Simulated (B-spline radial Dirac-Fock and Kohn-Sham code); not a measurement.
## Form factor and incoherent scattering function of Br¹³⁺

System: Br¹³⁺ in the configuration [Ar] 3d4.

Model: Dirac-Fock orbitals of the configuration average with a finite nucleus. Program: a radial atomic solver. f₀ is the Fourier transform of the spherical electron density, S the Waller-Hartree incoherent function, and s = sin θ/λ.

```csv
s (Å⁻¹),f₀,S
0,22.000,0.000
0.05,21.930,0.068
0.06,21.899,0.097
0.08,21.821,0.173
0.09,21.774,0.218
0.11,21.663,0.324
0.14,21.458,0.519
0.17,21.208,0.756
0.21,20.810,1.130
0.25,20.343,1.564
0.31,19.532,2.303
0.38,18.456,3.261
0.46,17.115,4.422
0.56,15.377,5.880
0.68,13.362,7.532
0.83,11.154,9.347
1.02,9.025,11.222
1.24,7.419,12.891
1.51,6.270,14.419
1.85,5.359,15.856
2.25,4.452,17.152
2.75,3.410,18.355
3.35,2.450,19.322
```

f₀ starts at the number of electrons, 22, and has fallen to half at s ≈ 0.84 Å⁻¹. The sum of ⟨r²⟩ over the electrons is 3.825 bohr².

Values without a named source are computed, but for edge energies of neutral atoms, which are taken from tables.
